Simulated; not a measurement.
# Nudged elastic band run: SiB9H4N9

The input (input.yaml):

```yaml
crystal:
  lattice:
    - [7.53, 0.0, 0.0]
    - [-3.765, 6.521171, 0.0]
    - [0.0, 0.0, 13.0]
  atoms:
    - { symbol: B, position: [-0.00827349, -0.00281139, 0.0625363] }
    - { symbol: "N", position: [0.21387287, 0.1082556, 0.06312446] }
    - { symbol: B, position: [-0.00833122, 0.33047106, 0.06352514] }
    - { symbol: "N", position: [0.21386228, 0.44156468, 0.06364395] }
    - { symbol: B, position: [-0.00831108, 0.66382654, 0.063449] }
    - { symbol: "N", position: [0.21387327, 0.77492989, 0.06357844] }
    - { symbol: B, position: [0.32499525, -0.00286839, 0.06353877] }
    - { symbol: "N", position: [0.54722881, 0.10824936, 0.06367597] }
    - { symbol: B, position: [0.32500178, 0.33050212, 0.06356474] }
    - { symbol: "N", position: [0.54723785, 0.44162173, 0.06364837] }
    - { symbol: B, position: [0.32499475, 0.66380848, 0.06358865] }
    - { symbol: "N", position: [0.54720771, 0.77491128, 0.0630822] }
    - { symbol: B, position: [0.65829117, -0.00290145, 0.06321522] }
    - { symbol: "N", position: [0.88053691, 0.10820837, 0.06285957] }
    - { symbol: B, position: [0.65834495, 0.330489, 0.06373434] }
    - { symbol: "N", position: [0.88057638, 0.44160449, 0.06374012] }
    - { symbol: B, position: [0.65829553, 0.6638212, 0.06317229] }
    - { symbol: "N", position: [0.88056695, 0.77496886, 0.06274826] }
    - { symbol: Si, position: [0.93058549, 0.94882439, 0.33718643] }
    - { symbol: H, position: [0.72187282, 0.82603828, 0.29133689] }
    - { symbol: H, position: [1.06365391, 0.86630493, 0.30158278] }
    - { symbol: H, position: [1.02256467, 1.16744727, 0.30479454] }
    - { symbol: H, position: [0.91424072, 0.93574772, 0.45171094] }
basis:
  ecutwfc: 420.0
kpoints:
  mp_grid: { grid: [2, 2, 1] }
hamiltonian:
  xc: pbe
  dispersion: d3bj
  pseudopotentials: { kind: paw, paw: { folder: soft_1 } }
scf:
  occupations: { method: gaussian, width: 0.02 }
  lower_state_search: "off"
neb:
  images: 3
  f_tol: 0.03
  initial_path: idpp
  max_iterations: 60
  final_atoms:
    - { symbol: B, position: [-0.00831107, -0.00284011, 0.063449] }
    - { symbol: "N", position: [0.21387328, 0.10826324, 0.06357844] }
    - { symbol: B, position: [-0.00827348, 0.33052196, 0.0625363] }
    - { symbol: "N", position: [0.21387288, 0.44158895, 0.06312446] }
    - { symbol: B, position: [-0.00833121, 0.66380441, 0.06352514] }
    - { symbol: "N", position: [0.21386229, 0.77489803, 0.06364395] }
    - { symbol: B, position: [0.32499476, -0.00285817, 0.06358865] }
    - { symbol: "N", position: [0.54720772, 0.10824463, 0.0630822] }
    - { symbol: B, position: [0.32499526, 0.33046496, 0.06353877] }
    - { symbol: "N", position: [0.54722882, 0.44158271, 0.06367597] }
    - { symbol: B, position: [0.32500179, 0.66383547, 0.06356474] }
    - { symbol: "N", position: [0.54723786, 0.77495508, 0.06364837] }
    - { symbol: B, position: [0.65829554, -0.00284545, 0.06317229] }
    - { symbol: "N", position: [0.88056696, 0.10830221, 0.06274826] }
    - { symbol: B, position: [0.65829118, 0.3304319, 0.06321522] }
    - { symbol: "N", position: [0.88053692, 0.44154172, 0.06285957] }
    - { symbol: B, position: [0.65834496, 0.66382235, 0.06373434] }
    - { symbol: "N", position: [0.88057639, 0.77493784, 0.06374012] }
    - { symbol: Si, position: [0.9305855, 1.28215774, 0.33718643] }
    - { symbol: H, position: [0.72187283, 1.15937163, 0.29133689] }
    - { symbol: H, position: [1.06365392, 1.19963828, 0.30158278] }
    - { symbol: H, position: [1.02256468, 1.50078062, 0.30479454] }
    - { symbol: H, position: [0.91424073, 1.26908107, 0.45171094] }
  order_check: true
```

Run as:

```bash
$ dft run input.yaml --threads 1 --pin off --max-ram 3072MiB --backend cpu --events-out ev --progress --plain --runs-dir out
```

Output, in part (warnings, iteration lines):

```
NEB end point (image 0): max|allowed force component| = 1.152e-2 eV/Å (the criterion of neb.relax_end_points is 1.000e-2)
NEB end point (image 4): max|allowed force component| = 1.152e-2 eV/Å (the criterion of neb.relax_end_points is 1.000e-2)
NEB iter   1: max|band force component| = 3.915e0 eV/Å  barrier→ = 0.5012 eV  barrier← = 0.5012 eV  Δτ_max = 0.2000 Å  (45 SCF iters)
NEB iter   2: max|band force component| = 6.924e-1 eV/Å  barrier→ = 0.0389 eV  barrier← = 0.0389 eV  Δτ_max = 0.1260 Å  (21 SCF iters)
NEB iter   3: max|band force component| = 1.561e-1 eV/Å  barrier→ = -0.0006 eV  barrier← = -0.0006 eV  CI = image 1  Δτ_max = 0.0676 Å  (21 SCF iters)
NEB iter   4: max|band force component| = 4.128e-2 eV/Å  barrier→ = -0.0023 eV  barrier← = -0.0023 eV  CI = image 1  Δτ_max = 0.0856 Å  (20 SCF iters)
NEB iter   5: max|band force component| = 1.927e-2 eV/Å  barrier→ = -0.0019 eV  barrier← = -0.0019 eV  CI = image 1  CI's point: of a kind that is not told: the force calls were inconclusive, a negative curvature could not be distinguished from the path's own, the only one lies far off the path, or fixed occupations may fill a level only in part  Δτ_max = 0.0000 Å  (276 SCF iters)
```

It converged. The highest image is an end point: on this band no image between the ends rises above it. Inner images lie up to 0.011 eV below the lower end, so the ends aren't the lowest states on this path. Limits of this set-up: slab without dipole correction.

Final band:

| image | path coordinate (Å) | energy (eV) |
| --- | --- | --- |
| 0 | 0.00 | 0.000 |
| 1 | 0.95 | -0.002 |
| 2 | 2.31 | -0.011 |
| 3 | 3.66 | -0.006 |
| 4 | 5.02 | 0.000 |

Run time: 8.8 min on 1 thread of Arm Neoverse V1, on a shared host, peak memory 1 GiB.
